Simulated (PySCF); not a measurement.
Isomers of C6H14OSi, mass 130.081 u with the commonest isotopes. Computed with PBE0/pcSseg-1 in PySCF (dipole) on a GFN2-xTB geometry, gas phase. One conformer each, none proved a minimum here; rigid rotors.

Question: Order these by rotational constant A, largest first.
A. `[CH3:1][CH:2]([CH3:3])[O:4][CH:5]1[CH2:6][SiH2:7][CH2:8]1` with C1–C2–O4–C5 -80°, C2–O4–C5–C6 -158°, O4–C5–C6–Si7 -138°, C5–C6–Si7–C8 12°, C6–Si7–C8–C5 -12°, O4–C5–C8–Si7 133°
B. `[CH3:1][O:2][C@@H:3]1[CH2:4][CH2:5][C@@H:6]([CH3:7])[SiH2:8]1` with C1–O2–C3–C4 -70°, O2–C3–C4–C5 -155°, C3–C4–C5–C6 51°, C4–C5–C6–C7 -165°, C5–C6–Si8–C3 14°
C. `[CH3:1][C:2](=[O:3])[SiH2:4][C:5]([CH3:6])([CH3:7])[CH3:8]` with C1–C2–Si4–C5 106°
D. `[CH2:1]=[CH:2][O:3][SiH2:4][C:5]([CH3:6])([CH3:7])[CH3:8]` with C1–C2–O3–Si4 180°, C2–O3–Si4–C5 180°
E. `[CH2:1]=[C:2]([CH3:3])[O:4][Si:5]([CH3:6])([CH3:7])[CH3:8]` with C1–C2–O4–Si5 5° (isopropenyloxytrimethylsilane)
F. `[CH3:1][CH2:2][CH2:3][O:4][SiH2:5][CH:6]1[CH2:7][CH2:8]1` with C1–C2–C3–O4 -175°, C2–C3–O4–Si5 -67°, C3–O4–Si5–C6 -176°, O4–Si5–C6–C7 122°
G. `[CH3:1][O:2][CH2:3][SiH2:4][CH2:5][CH:6]1[CH2:7][CH2:8]1` with C1–O2–C3–Si4 178°, O2–C3–Si4–C5 56°, C3–Si4–C5–C6 59°, Si4–C5–C6–C7 -153°

Answer: F (6796 MHz), A (4235 MHz), B (3636 MHz), D (3323 MHz), C (2624 MHz), E (2342 MHz), G (2150 MHz).

Question: Order these by out-of-plane moment Σ m c² = (Ia + Ib − Ic)/2, smallest first.
A. `[CH2:1]=[CH:2][O:3][SiH2:4][C:5]([CH3:6])([CH3:7])[CH3:8]` with C1–C2–O3–Si4 180°, C2–O3–Si4–C5 180°
B. `[CH3:1][CH:2]([CH3:3])[O:4][CH:5]1[CH2:6][SiH2:7][CH2:8]1` with C1–C2–O4–C5 -80°, C2–O4–C5–C6 -158°, O4–C5–C6–Si7 -138°, C5–C6–Si7–C8 12°, C6–Si7–C8–C5 -12°, O4–C5–C8–Si7 133°
C. `[CH3:1][C:2](=[O:3])[SiH2:4][C:5]([CH3:6])([CH3:7])[CH3:8]` with C1–C2–Si4–C5 106°
D. `[CH3:1][O:2][C@@H:3]1[CH2:4][CH2:5][C@@H:6]([CH3:7])[SiH2:8]1` with C1–O2–C3–C4 -70°, O2–C3–C4–C5 -155°, C3–C4–C5–C6 51°, C4–C5–C6–C7 -165°, C5–C6–Si8–C3 14°
E. `[CH2:1]=[C:2]([CH3:3])[O:4][Si:5]([CH3:6])([CH3:7])[CH3:8]` with C1–C2–O4–Si5 5°
F. `[CH3:1][CH2:2][CH2:3][O:4][SiH2:5][CH:6]1[CH2:7][CH2:8]1` with C1–C2–C3–O4 -175°, C2–C3–O4–Si5 -67°, C3–O4–Si5–C6 -176°, O4–Si5–C6–C7 122°
G. `[CH3:1][O:2][CH2:3][SiH2:4][CH2:5][CH:6]1[CH2:7][CH2:8]1` with C1–O2–C3–Si4 178°, O2–C3–Si4–C5 56°, C3–Si4–C5–C6 59°, Si4–C5–C6–C7 -153°

Answer: B (18.57 u·Å²), D (19.03 u·Å²), F (25.88 u·Å²), G (35.44 u·Å²), A (57.36 u·Å²), E (84.28 u·Å²), C (87.54 u·Å²).

Question: Order these by rotational constant B, largest first.
A. `[CH3:1][CH2:2][CH2:3][O:4][SiH2:5][CH:6]1[CH2:7][CH2:8]1` with C1–C2–C3–O4 -175°, C2–C3–O4–Si5 -67°, C3–O4–Si5–C6 -176°, O4–Si5–C6–C7 122°
B. `[CH3:1][O:2][C@@H:3]1[CH2:4][CH2:5][C@@H:6]([CH3:7])[SiH2:8]1` with C1–O2–C3–C4 -70°, O2–C3–C4–C5 -155°, C3–C4–C5–C6 51°, C4–C5–C6–C7 -165°, C5–C6–Si8–C3 14°
C. `[CH3:1][CH:2]([CH3:3])[O:4][CH:5]1[CH2:6][SiH2:7][CH2:8]1` with C1–C2–O4–C5 -80°, C2–O4–C5–C6 -158°, O4–C5–C6–Si7 -138°, C5–C6–Si7–C8 12°, C6–Si7–C8–C5 -12°, O4–C5–C8–Si7 133°
D. `[CH3:1][O:2][CH2:3][SiH2:4][CH2:5][CH:6]1[CH2:7][CH2:8]1` with C1–O2–C3–Si4 178°, O2–C3–Si4–C5 56°, C3–Si4–C5–C6 59°, Si4–C5–C6–C7 -153°
E. `[CH2:1]=[CH:2][O:3][SiH2:4][C:5]([CH3:6])([CH3:7])[CH3:8]` with C1–C2–O3–Si4 180°, C2–O3–Si4–C5 180°
F. `[CH3:1][C:2](=[O:3])[SiH2:4][C:5]([CH3:6])([CH3:7])[CH3:8]` with C1–C2–Si4–C5 106°

Answer: D (1100 MHz), F (1049 MHz), B (1023 MHz), E (884.7 MHz), C (837.7 MHz), A (598.0 MHz).

| SMILES | point group | Ia (u·Å²) | Ib (u·Å²) | Ic (u·Å²) | κ | μa (D) | μb (D) | μc (D) |
| --- | --- | --- | --- | --- | --- | --- | --- | --- |
| CO[C@@H]1CC[C@@H](C)[SiH2]1 | C1 | 138.98 | 493.97 | 594.89 | -0.88 | 0.08 | 1.29 | 0.52 |
| COC[SiH2]CC1CC1 | C1 | 235.10 | 459.32 | 623.55 | -0.57 | 0.40 | 0.68 | 0.88 |
| CC(=O)[SiH2]C(C)(C)C | C1 | 192.62 | 481.81 | 499.36 | -0.95 | 0.92 | 2.20 | 0.55 |
| C=C(C)O[Si](C)(C)C | near Cs | 215.76 | 466.04 | 513.25 | -0.85 | 0.30 | 0.15 | 0.07 |
| CC(C)OC1C[SiH2]C1 | C1 | 119.33 | 603.27 | 685.47 | -0.94 | 0.26 | 0.60 | 0.82 |
| CCCO[SiH2]C1CC1 | C1 | 74.36 | 845.12 | 867.71 | -0.99 | 0.69 | 0.12 | 0.16 |
| C=CO[SiH2]C(C)(C)C | Cs | 152.08 | 571.22 | 608.58 | -0.96 | 0.44 | 0.59 | 0.00 |

Run times: 7 timed runs behind this (PBE0/pcSseg-1 NMR shielding; inputs of 22 atoms) took 30 s to 2.7 min of wall time each (median 59 s), on one thread of Arm Neoverse N1 or Intel Xeon at 2.5 GHz (where recorded). Some hosts were shared, so the times are rough.
